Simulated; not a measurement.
Species: Fr XLVI. Configuration: [Kr] 4d6. All-electron calculation, scalar-relativistic Kohn-Sham, LDA (Slater exchange, VWN5 correlation), spin-polarised, spherical densities, finite nucleus; open shells are filled with parallel spins first (spin-orbit coupling, left out, can overturn this in heavy ions); Fermi nuclear charge, rms radius 5.6951 fm. Program: a radial shooting solver on a logarithmic mesh with Libxc functionals.

Normalised radial functions P(r) = r R(r), r in bohr:

```
   r/bohr * 4s up, o 4d down (the largest magnitude, 2.12, reaches the edge; | marks zero, & curves that meet)
 0.001921                             o    *
 0.002148                             o     *
 0.002422                             o     *
 0.002731                             o     *
 0.003079                             o      *
 0.003472                             o      *
 0.003914                             o      *
 0.004413                             o      *
 0.004976                             o       *
  0.00561                             o       *
 0.006326                             o       *
 0.007132                             o      *
 0.008042                             o      *
 0.009067                             o      *
  0.01022                             o     *
  0.01153                             o    *
    0.013                             |o  *
  0.01465                             |o*
  0.01652                             *o
  0.01863                            *|o
    0.021                         *   | o
  0.02368                       *     | o
  0.02649                     *       |  o
  0.02986                    *        |   o
  0.03367                  *          |    o
  0.03796                 *           |     o
   0.0428                  *          |      o
  0.04826                   *         |        o
  0.05441                     *       |          o
  0.06135                        *    |           o
  0.06917                             *             o
  0.07799                             |    *         o
  0.08794                             |        *      o
  0.09915                             |             * o
   0.1118                             |              o*
    0.126                             |           o    *
   0.1421                             |       o     *
   0.1602                             |  o     *
   0.1807                          o  | *
   0.2037                    o *      |
   0.2297             o*              |
    0.259       *o                    |
    0.292   * o                       |
   0.3266  * o                        |
   0.3682    *o                       |
   0.4151        o*                   |
   0.4681            o *              |
   0.5278                 o *         |
    0.595                     o *     |
   0.6709                         o*  |
   0.7564                           o*|
   0.8529                            o*
   0.9616                             &
    1.084                             &
```

4s up: eigenvalue -2965.6 eV, 3 radial nodes at r = 0.0170, 0.0698, 0.185 bohr, <r> = 0.324 bohr, 90 % of the charge inside 0.460 bohr. 4d down: eigenvalue -2366.5 eV, 1 radial node at r = 0.171 bohr, <r> = 0.338 bohr, 90 % of the charge inside 0.492 bohr.

Time and hardware: the calculation behind this took 0.19 s of wall time on one thread (processor not recorded).
